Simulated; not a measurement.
# Molecular dynamics of FH₅O₄W

Input:

```yaml
crystal:
  periodic: [false, false, false]
  atoms:
    - { symbol: W, position_ang: [-0.231151, -0.023944, -0.12143] }
    - { symbol: F, position_ang: [-0.514886, 0.750748, 1.619786] }
    - { symbol: H, position_ang: [1.295464, 0.035038, 0.614541] }
    - { symbol: O, position_ang: [0.139866, 1.795106, -0.55778] }
    - { symbol: H, position_ang: [0.195616, 2.409694, 0.174352] }
    - { symbol: O, position_ang: [-2.079967, -0.285509, 0.093721] }
    - { symbol: H, position_ang: [-2.537913, -0.234262, 0.933366] }
    - { symbol: O, position_ang: [0.141166, -1.833271, 0.158351] }
    - { symbol: H, position_ang: [0.961744, -2.303094, 0.28425] }
    - { symbol: O, position_ang: [0.127381, -0.199932, -1.946151] }
    - { symbol: H, position_ang: [0.280679, 0.555526, -2.514107] }
basis:
  gaussian: { orbitals: def2-SVP }
hamiltonian:
  xc: { name: BHLYP }
  dispersion: d4
md:
  timestep: 0.5
  n_steps: 150
  ensemble: nve
  temperature: 1500.0
  initial_velocities: maxwell_boltzmann
  seed: 816336
```

Launched with:

```bash
$ dft run input.yaml --threads 2 --pin off --max-ram 3072MiB --backend cpu --events-out ev --progress --plain --runs-dir out
```

It starts from a relaxed structure.

Output, in part (step lines, the closing report, with atoms numbered from 0):

```
md step     0: t =     0.00 fs  T =  1500.0 K  F+E_penalty+E_count = -12798.73135187 eV  E_kin = 1.745010 eV  conserved = -12796.98634189 eV  (34 SCF iters)
[... lines left out ...]
Total energy: -12797.94165693 eV, -470.3156811356 hartree
Atom 0 at    -0.226185    -0.002585    -0.114198 Å, force     0.667682     0.512401     0.127342 eV/Å
Atom 1 at    -0.429507     0.747471     1.641900 Å, force    -0.083333    -0.636753    -1.273278 eV/Å
Atom 2 at     1.441080    -0.077178     0.489960 Å, force    -0.824212     0.054692    -0.643265 eV/Å
Atom 3 at     0.224425     1.832876    -0.497722 Å, force    -0.535106    -1.299620    -0.567043 eV/Å
Atom 4 at     0.222723     2.533621     0.148435 Å, force     0.147565    -0.065010     0.313764 eV/Å
Atom 5 at    -2.102302    -0.382850    -0.057108 Å, force     4.457422     4.785317    -0.150272 eV/Å
Atom 6 at    -2.602041    -1.102475    -0.033888 Å, force    -3.360357    -4.863321     0.438051 eV/Å
Atom 7 at     0.111144    -1.863958     0.303083 Å, force    -0.523655     0.941677    -0.929735 eV/Å
Atom 8 at     0.984208    -2.230000     0.149556 Å, force    -0.165528     0.097449     0.383647 eV/Å
Atom 9 at    -0.053120    -0.287635    -2.015397 Å, force     0.187750     0.653679     1.834487 eV/Å
Atom 10 at    -0.011437     0.329757    -2.754847 Å, force     0.031773    -0.180512     0.466301 eV/Å
Dipole moment:     0.072692    -0.023378    -0.462793 e Å
```

The steps, from the saved trajectory:

```tsv
time (fs)	T (K)	potential energy less start (eV)	conserved less start (meV/atom)
0	1500	0.000	0.00
2.5	1027	0.561	1.01
5	1061	0.513	0.19
7.5	757	0.871	0.60
10	424	1.263	1.01
12.5	482	1.191	0.56
15	421	1.269	1.30
17.5	728	0.902	0.41
20	598	1.059	0.90
22.5	883	0.724	0.48
25	1059	0.514	0.08
27.5	684	0.961	1.00
30	859	0.750	0.39
32.5	662	0.987	1.02
35	586	1.072	0.77
37.5	536	1.130	0.80
40	772	0.853	0.58
42.5	943	0.650	0.21
45	712	0.926	0.88
47.5	922	0.677	0.47
50	776	0.853	0.90
52.5	565	1.097	0.84
55	574	1.086	0.75
57.5	672	0.971	0.77
60	774	0.849	0.42
62.5	637	1.014	0.86
65	844	0.767	0.27
67.5	848	0.762	0.29
70	678	0.966	0.89
72.5	902	0.701	0.48
75	830	0.790	0.96
```

The run went to its last step. The conserved energy stayed within 1.4 meV per atom of its start (net change 0.96 meV per atom), so the integration is sound. Over the second half the temperature averaged 0.50 of the 1500 K drawn at the start: a run that starts near a minimum puts about half its kinetic energy into the potential. A run of 0.075 ps of so small a system gives no equilibrium averages.

The same pairs are bonded in the first frame and the last. Pairs count as bonded within 1.25 times the sum of covalent radii (0.12 Å more for H–H).

Last frame:

```xyz
11
Properties=species:S:1:pos:R:3
W -0.226 -0.003 -0.114
F -0.429 0.748 1.642
H 1.441 -0.077 0.490
O 0.224 1.833 -0.498
H 0.223 2.534 0.148
O -2.102 -0.383 -0.057
H -2.602 -1.103 -0.034
O 0.111 -1.864 0.303
H 0.984 -2.230 0.150
O -0.053 -0.288 -2.015
H -0.011 0.330 -2.755
```

The run took 15 min on 2 threads of Arm Neoverse V1 (shared host), peak memory 0.32 GiB.
